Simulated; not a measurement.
A set of 12 reactions (group exchange), with CCSD(T)/CBS values in kJ/mol:

```
                                                            reaction     ΔE
          `CO[SiH2][S][GeH3]` + `C=C` → `C=C[SiH2][S][GeH3]` + CH₃OH   90.6
             `[F][SnH2][AsH2]` + SiH₄ → `[SiH3][AsH2]` + `[F][SnH3]`   35.4
                     `FC(S)[TeH]` + `COC=S` → `COC(=S)[TeH]` + `FCS`  -23.1
  `C[CH](Cl)[GeH3]` + `BN/C=N/C=C` → `BN/C=[N]/[GeH3]` + `C=CC(C)Cl`  -39.1
 `CB(F)O[SiH3]` + `CC(=O)OC(C)=O` → `CB(F)OC(C)=O` + `CC(=O)O[SiH3]`  -13.4
`CCCC(C)CC` + `[OH][GeH2][OH]` → `C[CH2][GeH]([OH])[OH]` + `CCC(C)C`  -40.0
                   `OB(O)SC(F)(F)F` + `CC` → `CCB(O)O` + `FC(F)(F)S`   57.5
                     `O=CB[SiH2]F` + SiH₄ → `F[SiH2]B[SiH3]` + `C=O`   15.1
                     `OB(Cl)CF` + `[GaH3]` → `FC[B](Cl)[GaH2]` + H₂O  121.4
           `[CH3][GaH][S]S` + `CB1CS1` → `[CH3][GaH][B]1CS1` + `CSS`  139.8
             `CC#C[SiH2]Cl` + `F[SiH3]` → `F[SiH2]C#C[SiH2]Cl` + CH₄  -60.7
            `[OH][In]([SH])[Cl]` + CH₄ → `[CH3][In]([SH])[Cl]` + H₂O   34.5
```

Program: an electronic-structure code. Geometries: PBE0-D4/def2-TZVP. ΔE: electronic, gas phase. CBS: MP2 limit from def2 TZ/QZ plus the TZ coupled-cluster correction, frozen cores. This one scheme is used for every species. Double bonds are as drawn, so ΔE can hold a change between cis and trans. DFT in def2-TZVPP. B3LYP here is the variant with VWN-RPA as its local correlation; programs differ in this. def2 core potentials past Kr. For As, Ga, Ge, In, Sn, Te outer-core shells are correlated without core-valence functions, which leaves a few kJ/mol of doubt a bond. Scalar relativity is left out up to krypton. Each species was taken in one conformer, which may not be the lowest. Close contacts that the SMILES don't draw, and that count in the energies: B···O 1.95 Å in `O=CB[SiH2]F`.

**Question.** Give the mean, mean absolute and largest difference (level minus CCSD(T)/CBS, kJ/mol) for: B3LYP-D4, ωB97X-V, B2PLYP, r2SCAN, PBE0, HF/def2-TZVPP, CCSD/def2-TZVPP, CCSD(T)/def2-TZVPP, HF/def2-QZVPP, MP2/def2-QZVPP, SCS-MP2/def2-QZVPP, HF/CBS(def2), MP2/CBS(def2), CCSD/CBS(def2). (An estimate is asked.)

**Answer.** The calculation gave: 
```csv
level,mean,mean absolute,largest
B3LYP-D4,3.0,3.4,10.1
ωB97X-V,2.5,4.0,13.0
B2PLYP,3.5,3.9,14.5
r2SCAN,3.4,5.5,13.3
PBE0,1.2,3.8,10.4
HF/def2-TZVPP,4.5,11.3,29.8
CCSD/def2-TZVPP,0.3,3.8,10.0
CCSD(T)/def2-TZVPP,0.3,2.1,8.1
HF/def2-QZVPP,4.7,11.5,31.0
MP2/def2-QZVPP,0.9,3.0,8.2
SCS-MP2/def2-QZVPP,1.6,2.6,9.2
HF/CBS(def2),4.7,11.6,31.2
MP2/CBS(def2),0.7,2.9,7.7
CCSD/CBS(def2),0.0,1.9,-6.9
```

The largest T1 diagnostic in the set is 0.019, for `O=CB[SiH2]F` (customary mark 0.02).

CCSD(T)/CBS is a level of theory with its own doubt, and the functionals carry their triple-zeta basis error, so these figures describe this set and don't rank the functionals.

Wall times of runs on species here (3 to 23 atoms): PBE0-D4/def2-TZVPP single point (45 runs), 0.2 to 21 s each on 2 to 4 threads, plus one NVIDIA H100 GPU for 8 of the runs; wB97X-V/def2-TZVPP single point (45 runs), 0.5 to 26 s each on 2 to 4 threads, plus one NVIDIA H100 GPU for 8 of the runs; CCSD(T)/def2-TZVPP single point (45 runs), 0.3 s to 9.4 min each on 2 to 4 threads, plus one NVIDIA H100 GPU for 9 of the runs; PBE0-D4/def2-TZVP vibrational analysis (33 runs), 0.8 s to 11 min each on 2 to 4 threads, plus one NVIDIA H100 GPU for 2 of the runs. They ran on various AMD EPYC, Arm Neoverse and Intel Xeon processors (where recorded). Some hosts and some GPUs were shared with other jobs. The program was a development build.
